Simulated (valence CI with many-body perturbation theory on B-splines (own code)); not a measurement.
## Missing levels of At LXX

Computed by valence CI with perturbative core correlation (CI+MBPT): six valence electrons over a frozen Dirac-Fock core [Ne], radial functions for each j: 9 s, 9 p, 8 d, 6 f, 3 g, 1 h, with the one-electron correlation potential Σ1, the two-electron term Σ2, the three-electron term Σ3, Breit, model QED; selected CI, second order for the rest, scaled by the run's own slope (own B-spline code, finite nucleus).

No measured spectrum was set against this ion. As an estimate, large intervals hold to a few tenths of a per cent, small ones and those within an open d or f shell to about a per cent. Among the levels kept, up to 1100 cm⁻¹ of a level comes from second order outside the variational space, and about a tenth of that is noise between levels of different J, which matters for small intervals.

```
                         Level  E (eV)
    (3s^2 3p1/2^2 3p3/2^2) J=2    0.00
    (3s^2 3p1/2^2 3p3/2^2) J=0   23.75
(3s^2 3p1/2^2 3p3/2 3d3/2) J=2  281.18
(3s^2 3p1/2^2 3p3/2 3d3/2) J=1  291.88
(3s^2 3p1/2^2 3p3/2 3d3/2) J=3  292.04
(3s^2 3p1/2^2 3p3/2 3d3/2) J=0  292.06
(3s^2 3p1/2^2 3p3/2 3d5/2) J=4       ?
(3s^2 3p1/2^2 3p3/2 3d5/2) J=2  448.14
(3s^2 3p1/2^2 3p3/2 3d5/2) J=3  469.44
(3s^2 3p1/2^2 3p3/2 3d5/2) J=1  483.48
    (3s^2 3p1/2^2 3d3/2^2) J=2  574.59
    (3s^2 3p1/2^2 3d3/2^2) J=0  604.73
      (3s^2 3p1/2 3p3/2^3) J=1       ?
      (3s^2 3p1/2 3p3/2^3) J=2       ?
(3s^2 3p1/2^2 3d3/2 3d5/2) J=3  738.08
(3s^2 3p1/2^2 3d3/2 3d5/2) J=2       ?
(3s^2 3p1/2^2 3d3/2 3d5/2) J=4       ?
(3s^2 3p1/2^2 3d3/2 3d5/2) J=1  757.69
    (3s^2 3p1/2^2 3d5/2^2) J=4       ?
      (3s 3p1/2^2 3p3/2^3) J=2  915.73
```

Levels are named by their leading jj configuration (3d3/2^4 stands for four electrons in 3d with j = 3/2), which in mixed levels can hold well under half, so a name can repeat and another be missing.

The levels stand in rising order. What does the calculation give for the missing energies?

(3s^2 3p1/2^2 3p3/2 3d5/2) J=4 438.45; (3s^2 3p1/2 3p3/2^3) J=1 685.51; (3s^2 3p1/2 3p3/2^3) J=2 696.44; (3s^2 3p1/2^2 3d3/2 3d5/2) J=2 751.19; (3s^2 3p1/2^2 3d3/2 3d5/2) J=4 756.53; (3s^2 3p1/2^2 3d5/2^2) J=4 911.88.

The calculation behind this needed 9.4 min on one thread of Intel Xeon at 2.3 GHz. The host was shared with other jobs, which can slow a run.
